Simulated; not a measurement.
Reactions of CHClFNOSi (`O=C=N[SiH](F)Cl`).

Computed with an electronic-structure code on PBE0-D4/def2-TZVP structures; ΔE is electronic, products minus reactants. CBS: MP2 limit from def2 TZ/QZ plus the TZ coupled-cluster correction, frozen cores. This one scheme is used for every species. Functionals use def2-TZVPP. def2 core potentials past Kr. For Ge, Sn outer-core shells are correlated without core-valence functions, which leaves a few kJ/mol of doubt a bond. Scalar relativity is left out up to krypton. Each species was taken in one conformer, which may not be the lowest. Close contacts that the SMILES don't draw, and that count in the energies: S···B 2.11 Å in `BCS[SiH](F)Cl`.

```tsv
reaction	HF/CBS(def2) (kcal/mol)	PBE0-D4 (kcal/mol)	r2SCAN-D4 (kcal/mol)	ωB97X-V (kcal/mol)
`O=C=N[SiH](F)Cl` + `[SH][GeH3]` → `F[SiH](Cl)[S][GeH3]` + `N=C=O`	14.6	5.8	6.6	7.5
`O=C=N[SiH](F)Cl` + `CC1=C(O)C1` → `O=C=N[SiH2]F` + `OC1=C(CCl)C1`	41.0	40.4	41.1	40.2
`O=C=N[SiH](F)Cl` + CH₄ → `C[SiH](F)N=C=O` + HCl	24.9	23.0	24.1	23.1
`O=C=N[SiH](F)Cl` + `[CH3][SnH2][C]#N` → `C[SiH](F)N=C=O` + `N#[C][SnH2][Cl]`	-2.7	-0.5	-0.6	-0.7
`O=C=N[SiH](F)Cl` → `F[Si]Cl` + `N=C=O`	63.0	59.6	61.8	60.9
`O=C=N[SiH](F)Cl` + `BCS` → `BCS[SiH](F)Cl` + `N=C=O`	19.2	-0.9	-0.2	3.9
`O=C=N[SiH](F)Cl` + `O[SiH2][SiH](O)Cl` → `O[Si@H](Cl)[Si@H](F)Cl` + `O=C=N[SiH2]O`	-0.3	0.1	0.2	0.1
`O=C=N[SiH](F)Cl` + H₂ → `O=C=N[SiH2]F` + HCl	16.7	20.6	22.2	20.2
`O=C=N[SiH](F)Cl` + `[F][AlH][F]` → `F[SiH2]Cl` + `O=C=[N][Al]([F])[F]`	-8.7	-6.4	-7.1	-6.6
`O=C=N[SiH](F)Cl` + `O[SiH2][SiH2]F` → `O[SiH2][SiH](F)Cl` + `O=C=N[SiH2]F`	-0.2	-0.9	-0.9	-0.7
```

Problem. Give the CCSD(T)/CBS values in the same order. (An estimate is asked.)

Solution. Computed: 7.0, 40.6, 23.1, 0.4, 59.5, 2.3, 0.1, 20.6, -7.0, -0.7 kcal/mol.

Largest T1 diagnostic: 0.018, for `N=C=O`.

Wall times of runs on species here (2 to 11 atoms): PBE0-D4/def2-TZVPP single point (24 runs), 0.05 to 6 s each; wB97X-V/def2-TZVPP single point (24 runs), 0.15 to 13 s each; PBE0-D4/def2-TZVP relaxation (24 runs), 0.15 to 85 s each; PBE0-D4/def2-TZVP vibrational analysis (18 runs), 0.15 s to 4.2 min each. They ran on 2 to 4 threads of various AMD EPYC, Arm Neoverse and Intel Xeon processors (where recorded). Some hosts were shared, so the times are rough. The program was a development build.
